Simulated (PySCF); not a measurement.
Structure problem from calculated spectra and properties.

Elements present: C, F, H and Si. Monoisotopic mass: 126.0301 u.

* Rotational structure: rotational constants A, B, C: 1.825, 1.356, 0.875 GHz [GFN2-xTB]
* Polarisability: 99.2 au [CAM-B3LYP/def2-SVPD]
* 13C NMR: chemical shifts (computed TMS as zero) by class: 143.9 (1 C), 119.1 (1 C), 104.6 (1 C), 87.1 (1 C), 82.7 (1 C), 33.3 (1 C) ppm [GIAO PBE0/pcSseg-1]
* Triplet: lowest triplet excitation (Tamm–Dancoff): 3.93 eV [TDA CAM-B3LYP/def2-SVPD]
* UV, first state: lowest singlet excitation: 5.32 eV (233 nm, f = 0.090) [TDDFT CAM-B3LYP/def2-SVPD]
* 1H NMR: chemical shifts (computed TMS as zero) by class: 5.79 (1 H), 5.54 (1 H), 5.38 (1 H), 5.28 (1 H), 3.88 (1 H), 2.30 (1 H), 1.79 (1 H) ppm [GIAO PBE0/pcSseg-1]
* NMR, other nuclei: isotropic shieldings of nuclei other than C and H, by class: 419 (1 F), 480 (1 Si) ppm [GIAO PBE0/pcSseg-1]

The electronic properties come from PySCF, for the isolated species, density fitting. Levels stand in brackets. One conformer (not necessarily the lowest) at the GFN2-xTB geometry, without solvent, vibrations or thermal averaging. Each NMR value is the plain mean over a class of atoms that symmetry, rotation or inversion makes alike.

Question: Which formula fits the mass and the elements?

Answer: C6H7FSi (calculated 126.0301). No other formula that holds each of these elements comes within 0.0003 u with a fitting electron parity and a possible valence count.

Question: Propose a structure and show how it fits.

Answer: Numbering: `[CH:1]#[C:2][Si@@H:3]1[C@@H:4]([F:5])[C@@H:6]1[CH:7]=[CH2:8]`. Its formula, C6H7FSi, gives 4 degrees of unsaturation: 1 ring and 3 π bonds in the structure found. 6 carbons fall into 6 classes; from least to most shielded: alkene CH carbon [C7] (143.9 ppm), terminal =CH2 carbon [C8] (119.1 ppm), terminal alkyne carbon [C1] (104.6 ppm), sp3 C–F carbon [C4] (87.1 ppm), alkyne carbon [C2] (82.7 ppm), ring sp3 carbon bound to silicon [C6] (33.3 ppm). Hydrogen classes from least to most shielded: 1 H on an alkene CH carbon, C7 (5.79 ppm), 1 H on a terminal =CH2 carbon, C8 (5.54 ppm), 1 H on a terminal =CH2 carbon, C8 (5.38 ppm), 1 H on an sp3 C–F carbon, C4 (5.28 ppm), 1 H on an SiH silicon, Si3 (3.88 ppm), 1 H on an sp3 carbon bound to silicon, C6 (2.30 ppm), 1 H on a terminal alkyne carbon, C1 (1.79 ppm). The other shieldings belong to: 419 ppm, alkyl fluorine [F5]; 480 ppm, SiH silicon [Si3]. The optimised geometry has point group C1 and is an asymmetric top. Structure: `C#C[Si@@H]1[C@@H](F)[C@@H]1C=C`. Computed isomers that give other values at the same levels: `Fc1ccccc1[SiH3]` (13C chemical shifts (computed TMS as zero) by class: 177.4 (1 C), 142.8 (1 C), 138.2 (1 C), 128.8 (1 C), 123.3 (1 C), 120.0 (1 C) ppm); `FC[SiH2]C#CC1=CC1` (13C chemical shifts (computed TMS as zero) by class: 126.2 (1 C), 113.2 (1 C), 110.9 (1 C), 105.5 (1 C), 78.5 (1 C), 14.4 (1 C) ppm); `FCC#CC1=CC[SiH2]1` (13C chemical shifts (computed TMS as zero) by class: 163.1 (1 C), 133.9 (1 C), 96.6 (1 C), 96.2 (1 C), 74.6 (1 C), 19.2 (1 C) ppm). The assignments are read from this structure; whether some other isomer fits the data as well wasn't checked. The mirror image fits equally.

The values belong to the conformer `[CH:1]#[C:2][Si@@H:3]1[C@@H:4]([F:5])[C@@H:6]1[CH:7]=[CH2:8]`: C4–C6–C7–C8 151°.

Wall-clock times with 15 atoms in the input: PBE0/pcSseg-1 NMR shielding (4 runs), 23 to 55 s each; TDDFT CAM-B3LYP/def2-SVPD, 1.8 min. They ran on one thread of various Arm Neoverse processors. The times give a sense of scale, and aren't a controlled comparison. The hosts were shared with other jobs.
